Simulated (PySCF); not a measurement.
H4BeGeSe, singlet, geometry from GFN2-xTB (such geometries of metal compounds can be far from the true shape); M062X/6-31G, IEF-PCM(methanol) run with PySCF.

Input for PySCF:
```python
from pyscf import gto, scf, dft, solvent

mol = gto.M(
    atom='''
Be    0.112097    0.032368   -0.039846
Se    0.777668    1.126781   -1.571729
H     2.195642    1.201299   -1.603845
Ge   -0.806871   -1.099773    1.531570
H    -0.872892   -2.588215    1.383855
H    -0.165272   -1.028319    2.882863
H    -2.226721   -0.832059    1.925047
''',
    basis='6-31g',
    charge=0,
    spin=0,
    verbose=3,
)

mf = dft.RKS(mol)
mf.xc = 'm062x'
mf = mf.PCM()
mf.with_solvent.method = 'IEF-PCM'
mf.with_solvent.eps = 32.613
mf.with_solvent.lebedev_order = 41
mf.kernel()
mf.analyze()
```

The log (banner, timings and long lists left out; the charges that analyze() heads "Mulliken" are taken on meta-Löwdin orthogonalised orbitals, and plain Mulliken charges differ: Be +0.59, Se −0.40, Ge +0.02):

```
WARN: PCM is an experimental feature. It is still in testing.
Features and APIs may be changed in the future.

converged SCF energy = -4495.00095535305
**** MO energy ****
MO #1   energy= -456.183134958874  occ= 2
MO #2   energy= -400.896213435826  occ= 2
MO #3   energy= -58.8072582990137  occ= 2
MO #4   energy= -52.868588920149   occ= 2
MO #5   energy= -52.8671610174128  occ= 2
MO #6   energy= -52.8666085214846  occ= 2
MO #7   energy= -50.4559050587796  occ= 2
MO #8   energy= -44.9845150508025  occ= 2
MO #9   energy= -44.9845009384898  occ= 2
MO #10  energy= -44.9839860165752  occ= 2
MO #11  energy= -8.07527905189404  occ= 2
MO #12  energy= -6.4445963081242   occ= 2
MO #13  energy= -6.01579215790636  occ= 2
MO #14  energy= -6.00866403084148  occ= 2
MO #15  energy= -6.00583303839777  occ= 2
MO #16  energy= -4.60839458807417  occ= 2
MO #17  energy= -4.60836117509536  occ= 2
MO #18  energy= -4.6063215132163   occ= 2
MO #19  energy= -4.30162527083409  occ= 2
MO #20  energy= -2.26177173746024  occ= 2
MO #21  energy= -2.25964237564095  occ= 2
MO #22  energy= -2.25646929185349  occ= 2
MO #23  energy= -2.25100595798479  occ= 2
MO #24  energy= -2.25085545204792  occ= 2
MO #25  energy= -1.32643617174551  occ= 2
MO #26  energy= -1.32637600621818  occ= 2
MO #27  energy= -1.32250447013774  occ= 2
MO #28  energy= -1.32244322163654  occ= 2
MO #29  energy= -1.32231395599542  occ= 2
MO #30  energy= -0.779134414997816 occ= 2
MO #31  energy= -0.611855783046858 occ= 2
MO #32  energy= -0.470027845843092 occ= 2
MO #33  energy= -0.379277994894058 occ= 2
MO #34  energy= -0.378397582327399 occ= 2
MO #35  energy= -0.359553646968585 occ= 2
MO #36  energy= -0.333431972658698 occ= 2
MO #37  energy= -0.30640630730806  occ= 2
MO #38  energy= -0.0146456083112367 occ= 0
MO #39  energy= 0.00637883787435145 occ= 0
MO #40  energy= 0.0652805998394168 occ= 0
MO #41  energy= 0.104453516129621  occ= 0
MO #42  energy= 0.110559207181203  occ= 0
MO #43  energy= 0.139676937637577  occ= 0
MO #44  energy= 0.157858942304941  occ= 0
MO #45  energy= 0.167085532681202  occ= 0
 ** Mulliken atomic charges  **
charge of    0Be =      1.05745
charge of    1Se =     -0.68891
charge of    2H =      0.10214
charge of    3Ge =     -0.25572
charge of    4H =     -0.07330
charge of    5H =     -0.07247
charge of    6H =     -0.06919
Dipole moment(X, Y, Z, Debye):  2.03828,  0.06215,  0.03748
```
